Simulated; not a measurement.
The multiplicity was assumed; other spin states weren't computed. def2 core potentials replace the inner electrons of Zr.

# Zr5TiO4(OH)4(HCO2)12 (charge 0, multiplicity 1)

Method: the program with PBE0-D3(BJ)/def2-SVP // PBE-D3(BJ)/def2-SVP.

```
Property                                        Value
-------------  --------------------------------------
HOMO                                         -8.05 eV
dipole moment                                  0.69 D
LUMO                                         -2.67 eV
HOMO–LUMO gap                                 5.38 eV
total energy                            -107635.09 eV
cost           about 15 core-minutes (a rough figure)
```

```xyz
66

Ti     2.3364    -0.0014    -0.0001
Zr     0.0020     2.5165     0.0102
Zr     0.0006     0.0123     2.5164
Zr    -2.5084     0.0015     0.0000
Zr    -0.0009    -2.5165    -0.0102
Zr     0.0006    -0.0122    -2.5165
O      1.3790     1.3931     1.3928
H      2.0370     1.9002     1.8998
O      1.0465     0.9992    -1.0007
O      1.0454    -1.0005     1.0006
O      1.3774    -1.3949    -1.3929
H      2.0348    -1.9026    -1.8999
O     -1.0478     1.0464     1.0449
O     -1.3922     1.4080    -1.4083
H     -1.9476     1.9733    -1.9738
O     -1.3938    -1.4064     1.4083
H     -1.9499    -1.9711     1.9738
O     -1.0490    -1.0452    -1.0449
O      3.4983     1.8177    -0.0456
O      1.9765     3.5144    -0.0847
C      3.1526     3.0282    -0.1310
H      3.9838     3.7702    -0.2498
O      3.4973    -0.0462     1.8196
O      1.9746    -0.0831     3.5155
C      3.1508    -0.1305     3.0300
H      3.9816    -0.2491     3.7725
O      3.4962    -1.8219     0.0454
O      1.9724    -3.5168     0.0846
C      3.1490    -3.0319     0.1310
H      3.9794    -3.7749     0.2497
O      3.4973     0.0420    -1.8197
O      1.9746     0.0807    -3.5156
C      3.1509     0.1268    -3.0301
H      3.9818     0.2443    -3.7725
O     -0.0551     3.5803     1.9695
O     -0.0560     1.9724     3.5787
C     -0.0959     3.1719     3.1693
H     -0.1684     3.9623     3.9590
O     -1.9647     3.5805     0.0668
O     -3.5714     1.9704     0.0594
C     -3.1633     3.1692     0.1197
H     -3.9528     3.9568     0.2212
O      0.0799     3.5684    -1.9638
O      0.0791     1.9608    -3.5700
C      0.1323     3.1602    -3.1628
H      0.2244     3.9488    -3.9523
O     -1.9667     0.0709     3.5793
O     -3.5725     0.0630     1.9682
C     -3.1650     0.1242     3.1673
H     -3.9550     0.2268     3.9543
O      0.0768    -1.9609     3.5701
O      0.0759    -3.5685     1.9637
C      0.1286    -3.1603     3.1628
H      0.2198    -3.9491     3.9522
O     -3.5736    -1.9661    -0.0593
O     -1.9688    -3.5781    -0.0667
C     -3.1669    -3.1655    -0.1196
H     -3.9575    -3.9521    -0.2209
O     -3.5725    -0.0588    -1.9682
O     -1.9668    -0.0685    -3.5792
C     -3.1652    -0.1203    -3.1672
H     -3.9553    -0.2218    -3.9543
O     -0.0594    -3.5803    -1.9695
O     -0.0584    -1.9724    -3.5787
C     -0.0997    -3.1718    -3.1693
H     -0.1733    -3.9621    -3.9590
```
